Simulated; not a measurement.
Reactions of CH4OSSi (`O[SiH2]C=S`).

Program: an electronic-structure code. Geometries: PBE0-D4/def2-TZVP. ΔE: electronic, gas phase. CBS: MP2 limit from def2 TZ/QZ plus the TZ coupled-cluster correction, frozen cores. This one scheme is used for every species, atoms too. No spin–orbit coupling; open shells (•) take unrestricted orbitals. Spin–orbit coupling would lower the free atoms: a little for C, O, S, Si. Bonds to Br, Se are less sure, by a few kJ/mol each and by 10 to 20 or more in all where they break to atoms, as the def2 sets lack core-valence functions. Scalar relativity is left out up to krypton. One conformer a species, not always the lowest.

Q: Order these by ΔE at CCSD(T)/CBS, lowest first. (Estimate.)
A. `O[SiH2]C=S` + CH₃SH → `CSC=S` + `O[SiH3]`
B. `O[SiH2]C=S` + H₂Se → `S=C[SiH2][SeH]` + H₂O
C. `O[SiH2]C=S` + HBr → `S=C[SiH2]Br` + H₂O
D. `O[SiH2]C=S` → C• + 4 H• + O• + S• + Si•
E. `O[SiH2]C=S` + H₂ → `[SiH3]C=S` + H₂O
F. `O[SiH2]C=S` → `C=S` + `O[SiH]`
G. `O[SiH2]C=S` + `[CH3][AlH][OH]` → `[CH3][AlH][O][SiH2]O` + `C=S`

A: G (-29.3 kcal/mol), C (0.0 kcal/mol), A (+2.0 kcal/mol), B (+7.7 kcal/mol), E (+18.9 kcal/mol), F (+46.8 kcal/mol), D (+678.3 kcal/mol).

Largest T1 diagnostic: 0.016, for `C=S`.

Wall times of runs on species here (2 to 12 atoms): PBE0-D4/def2-TZVP relaxation (15 runs), 0.15 s to 2.6 min each; PBE0-D4/def2-TZVP vibrational analysis (14 runs), 0.15 s to 3 min each. They ran on 2 to 4 threads of various AMD EPYC, Arm Neoverse and Intel Xeon processors (where recorded). Some hosts were shared with other jobs. The program was a development build.
